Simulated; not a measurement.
## Nudged elastic band run: ClFH₅NOSZr

Input:

```yaml
crystal:
  periodic: [false, false, false]
  atoms:
    - { symbol: Zr, position_ang: [-0.053478, -0.369727, 0.123853] }
    - { symbol: Cl, position_ang: [0.06684, -0.864227, 2.490388] }
    - { symbol: O, position_ang: [1.761348, -0.477843, -0.459245] }
    - { symbol: H, position_ang: [2.701555, -0.411888, -0.638659] }
    - { symbol: F, position_ang: [-0.617914, 1.441303, -0.264275] }
    - { symbol: "N", position_ang: [-0.87755, -1.826692, -1.032846] }
    - { symbol: H, position_ang: [-0.326735, -2.431623, -1.64152] }
    - { symbol: H, position_ang: [-1.861416, -2.065947, -1.136449] }
    - { symbol: S, position_ang: [-3.060606, -0.237363, 0.876563] }
    - { symbol: H, position_ang: [-2.80075, -0.355183, 2.19819] }
    - { symbol: H, position_ang: [-3.027791, 1.114287, 0.9064] }
basis:
  gaussian: { orbitals: def2-SVP }
hamiltonian:
  xc: b3lyp
  dispersion: d4
neb:
  order_check: false
  images: 9
  f_tol: 0.03
  max_iterations: 44
  final_atoms:
    - { symbol: Zr, position_ang: [-0.55817116, 0.09453145, -0.52360397] }
    - { symbol: Cl, position_ang: [-0.19768206, -1.97462086, 2.27512247] }
    - { symbol: O, position_ang: [1.2700065, 0.34721826, 0.0007905] }
    - { symbol: H, position_ang: [2.13740691, 0.12662297, 0.35099004] }
    - { symbol: F, position_ang: [-0.99445273, 1.11493787, -2.08047431] }
    - { symbol: "N", position_ang: [-1.14480609, -1.78228284, -0.99717208] }
    - { symbol: H, position_ang: [-0.93740804, -2.60307134, -0.42771382] }
    - { symbol: H, position_ang: [-1.61850109, -2.07642672, -1.85178434] }
    - { symbol: S, position_ang: [-1.97078962, 0.91209547, 1.41987] }
    - { symbol: H, position_ang: [-3.08655228, 0.26610666, 1.00052342] }
    - { symbol: H, position_ang: [-0.99554733, -0.91001392, 2.25585208] }
  initial_path:
    images:
      - { positions_ang: [[-0.053478, -0.369727, 0.123853], [0.06684, -0.864227, 2.490388], [1.761348, -0.477843, -0.459245], [2.701555, -0.411888, -0.638659], [-0.617914, 1.441303, -0.264275], [-0.87755, -1.826692, -1.032846], [-0.326735, -2.431623, -1.64152], [-1.861416, -2.065947, -1.136449], [-3.060606, -0.237363, 0.876563], [-2.80075, -0.355183, 2.19819], [-3.027791, 1.114287, 0.9064]] }
      - { positions_ang: [[-0.04006849, -0.29755752, 0.10826846], [0.0536635, -0.73553054, 2.57392476], [1.8026966, -0.38271254, -0.49462691], [2.61396715, -0.5195098, -0.67533369], [-0.67027819, 1.48739876, -0.31036165], [-0.91487636, -1.80715435, -0.99109052], [-0.58454929, -2.421555, -1.3525212], [-1.69510132, -2.03320724, -1.28301292], [-2.98734007, -0.19268776, 0.88820792], [-2.93374614, -0.44586789, 1.77423064], [-2.74086439, 0.86348089, 1.18471511]] }
      - { positions_ang: [[-0.02665897, -0.22538805, 0.09268391], [0.040487, -0.60683408, 2.65746152], [1.8440452, -0.28758208, -0.53000881], [2.52637929, -0.6271316, -0.71200838], [-0.72264238, 1.53349452, -0.35644829], [-0.95220273, -1.7876167, -0.94933504], [-0.84236359, -2.411487, -1.06352241], [-1.52878663, -2.00046748, -1.42957685], [-2.91407414, -0.14801252, 0.89985284], [-3.06674228, -0.53655278, 1.35027127], [-2.45393777, 0.61267478, 1.46303023]] }
      - { positions_ang: [[-0.01324946, -0.15321857, 0.07709937], [0.0273105, -0.47813762, 2.74099829], [1.8853938, -0.19245161, -0.56539072], [2.43879144, -0.7347534, -0.74868307], [-0.77500657, 1.57959028, -0.40253494], [-0.98952909, -1.76807905, -0.90757956], [-1.10017788, -2.401419, -0.77452361], [-1.36247195, -1.96772772, -1.57614077], [-2.8408082, -0.10333728, 0.91149776], [-3.19973842, -0.62723768, 0.92631191], [-2.16701116, 0.36186866, 1.74134534]] }
      - { positions_ang: [[0.00016005, -0.08104909, 0.06151483], [0.01413399, -0.34944116, 2.82453505], [1.9267424, -0.09732115, -0.60077263], [2.35120358, -0.8423752, -0.78535776], [-0.82737077, 1.62568603, -0.44862158], [-1.02685545, -1.74854141, -0.86582408], [-1.35799218, -2.391351, -0.48552482], [-1.19615727, -1.93498797, -1.72270469], [-2.76754227, -0.05866204, 0.92314267], [-3.33273455, -0.71792257, 0.50235254], [-1.88008455, 0.11106255, 2.01966046]] }
      - { positions_ang: [[0.01356957, -0.00887961, 0.04593029], [0.00095749, -0.2207447, 2.90807181], [1.968091, -0.00219069, -0.63615453], [2.26361573, -0.949997, -0.82203244], [-0.87973496, 1.67178179, -0.49470823], [-1.06418182, -1.72900376, -0.8240686], [-1.61580647, -2.381283, -0.19652602], [-1.02984258, -1.90224821, -1.86926861], [-2.69427634, -0.0139868, 0.93478759], [-3.46573069, -0.80860746, 0.07839318], [-1.59315793, -0.13974356, 2.29797557]] }
      - { positions_ang: [[-0.10077858, 0.0118026, -0.06797657], [-0.03877042, -0.57151993, 2.78148194], [1.8284741, 0.0676911, -0.50876553], [2.23837397, -0.73467301, -0.58742795], [-0.90267851, 1.56041301, -0.81186144], [-1.08030667, -1.73965957, -0.85868929], [-1.48012679, -2.42564067, -0.24276358], [-1.14757428, -1.93708391, -1.86577176], [-2.549579, 0.17122965, 1.03180408], [-3.38989501, -0.59366464, 0.26281923], [-1.47363581, -0.29379763, 2.28955087]] }
      - { positions_ang: [[-0.21512673, 0.03248481, -0.18188342], [-0.07849833, -0.92229516, 2.65489207], [1.6888572, 0.13757289, -0.38137652], [2.2131322, -0.51934901, -0.35282345], [-0.92562207, 1.44904423, -1.12901466], [-1.09643153, -1.75031539, -0.89330999], [-1.3444471, -2.46999834, -0.28900114], [-1.26530598, -1.97191961, -1.8622749], [-2.40488165, 0.35644611, 1.12882056], [-3.31405933, -0.37872181, 0.44724528], [-1.35411369, -0.44785171, 2.28112617]] }
      - { positions_ang: [[-0.32947487, 0.05316702, -0.29579027], [-0.11822624, -1.27307039, 2.52830221], [1.5492403, 0.20745468, -0.25398751], [2.18789044, -0.30402502, -0.11821895], [-0.94856562, 1.33767544, -1.44616788], [-1.11255638, -1.76097121, -0.92793069], [-1.20876741, -2.51435601, -0.3352387], [-1.38303768, -2.00675531, -1.85877805], [-2.26018431, 0.54166256, 1.22583704], [-3.23822365, -0.16377899, 0.63167133], [-1.23459157, -0.60190578, 2.27270147]] }
      - { positions_ang: [[-0.44382302, 0.07384924, -0.40969712], [-0.15795415, -1.62384562, 2.40171234], [1.4096234, 0.27733647, -0.1265985], [2.16264868, -0.08870102, 0.11638555], [-0.97150917, 1.22630666, -1.76332109], [-1.12868124, -1.77162702, -0.96255138], [-1.07308773, -2.55871367, -0.38147626], [-1.50076939, -2.04159101, -1.8552812], [-2.11548697, 0.72687902, 1.32285352], [-3.16238797, 0.05116383, 0.81609737], [-1.11506945, -0.75595985, 2.26427677]] }
      - { positions_ang: [[-0.55817116, 0.09453145, -0.52360397], [-0.19768206, -1.97462086, 2.27512247], [1.2700065, 0.34721826, 0.0007905], [2.13740691, 0.12662297, 0.35099004], [-0.99445273, 1.11493787, -2.08047431], [-1.14480609, -1.78228284, -0.99717208], [-0.93740804, -2.60307134, -0.42771382], [-1.61850109, -2.07642672, -1.85178434], [-1.97078962, 0.91209547, 1.41987], [-3.08655228, 0.26610666, 1.00052342], [-0.99554733, -0.91001392, 2.25585208]] }
```

Run as:

```bash
$ dft run input.yaml --threads 4 --pin off --max-ram 5120MiB --backend cpu --events-out ev --progress --plain --runs-dir out
```

Output, in part (warnings, iteration lines):

```
NEB end point (image 0): max|allowed force component| = 1.376e-2 eV/Å (the criterion of neb.relax_end_points is 1.000e-2)
NEB end point (image 10): max|allowed force component| = 1.211e-2 eV/Å (the criterion of neb.relax_end_points is 1.000e-2)
NEB iter   1: max|band force component| = 1.503e2 eV/Å  barrier→ = 50.6359 eV  barrier← = 49.7954 eV  Δτ_max = 0.2000 Å  (334 SCF iters)
NEB iter   2: max|band force component| = 8.399e1 eV/Å  barrier→ = 25.9066 eV  barrier← = 25.0661 eV  Δτ_max = 0.2000 Å  (327 SCF iters)
NEB iter   3: max|band force component| = 4.653e1 eV/Å  barrier→ = 11.8382 eV  barrier← = 10.9977 eV  Δτ_max = 0.2000 Å  (304 SCF iters)
NEB iter   4: max|band force component| = 2.461e1 eV/Å  barrier→ = 5.3597 eV  barrier← = 4.5192 eV  Δτ_max = 0.1990 Å  (303 SCF iters)
NEB iter   5: max|band force component| = 1.249e1 eV/Å  barrier→ = 2.6200 eV  barrier← = 1.7796 eV  Δτ_max = 0.2000 Å  (297 SCF iters)
NEB iter   6: max|band force component| = 1.017e1 eV/Å  barrier→ = 2.3786 eV  barrier← = 1.5382 eV  Δτ_max = 0.1006 Å  (298 SCF iters)
NEB iter   7: max|band force component| = 4.617e0 eV/Å  barrier→ = 1.0471 eV  barrier← = 0.2066 eV  Δτ_max = 0.2000 Å  (289 SCF iters)
NEB iter   8: max|band force component| = 3.161e0 eV/Å  barrier→ = 0.9838 eV  barrier← = 0.1433 eV  Δτ_max = 0.2000 Å  (288 SCF iters)
NEB iter   9: max|band force component| = 1.619e0 eV/Å  barrier→ = 0.8957 eV  barrier← = 0.0552 eV  Δτ_max = 0.1978 Å  (284 SCF iters)
NEB iter  10: max|band force component| = 1.513e0 eV/Å  barrier→ = 0.8967 eV  barrier← = 0.0562 eV  Δτ_max = 0.2000 Å  (286 SCF iters)
NEB iter  11: max|band force component| = 8.155e-1 eV/Å  barrier→ = 0.8916 eV  barrier← = 0.0512 eV  Δτ_max = 0.2000 Å  (283 SCF iters)
NEB iter  12: max|band force component| = 7.506e-1 eV/Å  barrier→ = 0.8792 eV  barrier← = 0.0387 eV  Δτ_max = 0.1997 Å  (282 SCF iters)
NEB iter  13: max|band force component| = 3.374e-1 eV/Å  barrier→ = 0.8772 eV  barrier← = 0.0367 eV  CI = image 9  Δτ_max = 0.0944 Å  (283 SCF iters)
NEB iter  14: max|band force component| = 2.418e-1 eV/Å  barrier→ = 0.8751 eV  barrier← = 0.0346 eV  CI = image 9  Δτ_max = 0.1957 Å  (290 SCF iters)
NEB iter  15: max|band force component| = 4.336e-1 eV/Å  barrier→ = 0.8734 eV  barrier← = 0.0329 eV  CI = image 9  Δτ_max = 0.1009 Å  (290 SCF iters)
NEB iter  16: max|band force component| = 2.621e-1 eV/Å  barrier→ = 0.8730 eV  barrier← = 0.0325 eV  CI = image 9  Δτ_max = 0.1001 Å  (274 SCF iters)
NEB iter  17: max|band force component| = 1.756e-1 eV/Å  barrier→ = 0.8728 eV  barrier← = 0.0323 eV  CI = image 9  Δτ_max = 0.1015 Å  (274 SCF iters)
NEB iter  18: max|band force component| = 2.165e-1 eV/Å  barrier→ = 0.8727 eV  barrier← = 0.0323 eV  CI = image 9  Δτ_max = 0.0504 Å  (280 SCF iters)
NEB iter  19: max|band force component| = 1.583e-1 eV/Å  barrier→ = 0.8727 eV  barrier← = 0.0323 eV  CI = image 9  Δτ_max = 0.0503 Å  (280 SCF iters)
NEB iter  20: max|band force component| = 1.371e-1 eV/Å  barrier→ = 0.8727 eV  barrier← = 0.0322 eV  CI = image 9  Δτ_max = 0.0499 Å  (278 SCF iters)
NEB iter  21: max|band force component| = 7.462e-2 eV/Å  barrier→ = 0.8727 eV  barrier← = 0.0322 eV  CI = image 9  Δτ_max = 0.0498 Å  (275 SCF iters)
NEB iter  22: max|band force component| = 6.713e-2 eV/Å  barrier→ = 0.8727 eV  barrier← = 0.0322 eV  CI = image 9  Δτ_max = 0.0501 Å  (273 SCF iters)
NEB iter  23: max|band force component| = 5.989e-2 eV/Å  barrier→ = 0.8727 eV  barrier← = 0.0322 eV  CI = image 9  Δτ_max = 0.0500 Å  (279 SCF iters)
NEB iter  24: max|band force component| = 4.788e-2 eV/Å  barrier→ = 0.8727 eV  barrier← = 0.0322 eV  CI = image 9  Δτ_max = 0.0501 Å  (272 SCF iters)
NEB iter  25: max|band force component| = 6.406e-2 eV/Å  barrier→ = 0.8727 eV  barrier← = 0.0322 eV  CI = image 9  Δτ_max = 0.0252 Å  (274 SCF iters)
NEB iter  26: max|band force component| = 6.957e-2 eV/Å  barrier→ = 0.8727 eV  barrier← = 0.0322 eV  CI = image 9  Δτ_max = 0.0126 Å  (269 SCF iters)
NEB iter  27: max|band force component| = 3.355e-2 eV/Å  barrier→ = 0.8727 eV  barrier← = 0.0322 eV  CI = image 9  Δτ_max = 0.0250 Å  (271 SCF iters)
NEB iter  28: max|band force component| = 4.459e-2 eV/Å  barrier→ = 0.8727 eV  barrier← = 0.0322 eV  CI = image 9  Δτ_max = 0.0250 Å  (247 SCF iters)
NEB iter  29: max|band force component| = 5.361e-2 eV/Å  barrier→ = 0.8727 eV  barrier← = 0.0322 eV  CI = image 9  Δτ_max = 0.0250 Å  (238 SCF iters)
NEB iter  30: max|band force component| = 5.578e-2 eV/Å  barrier→ = 0.8727 eV  barrier← = 0.0322 eV  CI = image 9  Δτ_max = 0.0501 Å  (240 SCF iters)
NEB iter  31: max|band force component| = 5.715e-2 eV/Å  barrier→ = 0.8727 eV  barrier← = 0.0322 eV  CI = image 9  Δτ_max = 0.1005 Å  (244 SCF iters)
NEB iter  32: max|band force component| = 1.934e-1 eV/Å  barrier→ = 0.8727 eV  barrier← = 0.0322 eV  CI = image 9  Δτ_max = 0.0501 Å  (267 SCF iters)
NEB iter  33: max|band force component| = 1.366e-1 eV/Å  barrier→ = 0.8727 eV  barrier← = 0.0322 eV  CI = image 9  Δτ_max = 0.0506 Å  (259 SCF iters)
NEB iter  34: max|band force component| = 1.939e-1 eV/Å  barrier→ = 0.8727 eV  barrier← = 0.0322 eV  CI = image 9  Δτ_max = 0.0253 Å  (256 SCF iters)
NEB iter  35: max|band force component| = 6.438e-2 eV/Å  barrier→ = 0.8727 eV  barrier← = 0.0322 eV  CI = image 9  Δτ_max = 0.0500 Å  (246 SCF iters)
NEB iter  36: max|band force component| = 7.401e-2 eV/Å  barrier→ = 0.8727 eV  barrier← = 0.0322 eV  CI = image 9  Δτ_max = 0.0250 Å  (259 SCF iters)
NEB iter  37: max|band force component| = 5.851e-2 eV/Å  barrier→ = 0.8727 eV  barrier← = 0.0322 eV  CI = image 9  Δτ_max = 0.0250 Å  (242 SCF iters)
NEB iter  38: max|band force component| = 5.296e-2 eV/Å  barrier→ = 0.8727 eV  barrier← = 0.0322 eV  CI = image 9  Δτ_max = 0.0501 Å  (231 SCF iters)
NEB iter  39: max|band force component| = 8.026e-2 eV/Å  barrier→ = 0.8727 eV  barrier← = 0.0322 eV  CI = image 9  Δτ_max = 0.0251 Å  (251 SCF iters)
NEB iter  40: max|band force component| = 4.439e-2 eV/Å  barrier→ = 0.8727 eV  barrier← = 0.0322 eV  CI = image 9  Δτ_max = 0.0504 Å  (253 SCF iters)
NEB iter  41: max|band force component| = 1.536e-1 eV/Å  barrier→ = 0.8727 eV  barrier← = 0.0322 eV  CI = image 9  Δτ_max = 0.0251 Å  (247 SCF iters)
NEB iter  42: max|band force component| = 5.877e-2 eV/Å  barrier→ = 0.8727 eV  barrier← = 0.0322 eV  CI = image 9  Δτ_max = 0.0498 Å  (241 SCF iters)
NEB iter  43: max|band force component| = 8.820e-2 eV/Å  barrier→ = 0.8727 eV  barrier← = 0.0322 eV  CI = image 9  Δτ_max = 0.0250 Å  (257 SCF iters)
NEB iter  44: max|band force component| = 5.116e-2 eV/Å  barrier→ = 0.8727 eV  barrier← = 0.0322 eV  CI = image 9  Δτ_max = 0.0251 Å  (238 SCF iters)
Error: NEB band did not converge after 44 iterations: max|band force component| = 5.12e-2 eV/Å (threshold 3.0e-2); raise `neb.max_iterations` in a new run, which can start from the last band evaluated (`neb.initial_path`, with `crystal.atoms` and `neb.final_atoms` set to its first and last images), …
```

It did not converge within its limit. The band didn't meet its force threshold, so its energies are provisional: the largest band force was still 0.05 eV/Å, and over the last iterations the top stayed at 0.87 eV. The orbitals stay closed-shell, which can raise the energy where a bond breaks towards radicals; this wasn't checked here.

Final band (atoms are numbered from 1 in the order of the input):

```csv
image,path coordinate (Å),energy (eV),Zr1–Cl2 (Å),S9–H11 (Å),Cl2–H11 (Å)
0,0.00,0.00,2.42,1.35,4.00
1,1.12,0.02,2.42,1.35,3.44
2,2.23,0.06,2.42,1.35,2.91
3,3.35,0.09,2.42,1.35,2.93
4,4.46,0.06,2.42,1.35,3.35
5,5.57,0.13,2.43,1.35,3.33
6,6.68,0.17,2.44,1.35,3.14
7,7.79,0.21,2.45,1.35,2.93
8,8.91,0.36,2.51,1.37,2.31
9,10.02,0.87,2.89,1.82,1.46
10,10.87,0.84,3.50,2.23,1.33
```

Run time: 19 min on 4 threads of Arm Neoverse V2 (shared host), peak memory 0.39 GiB.
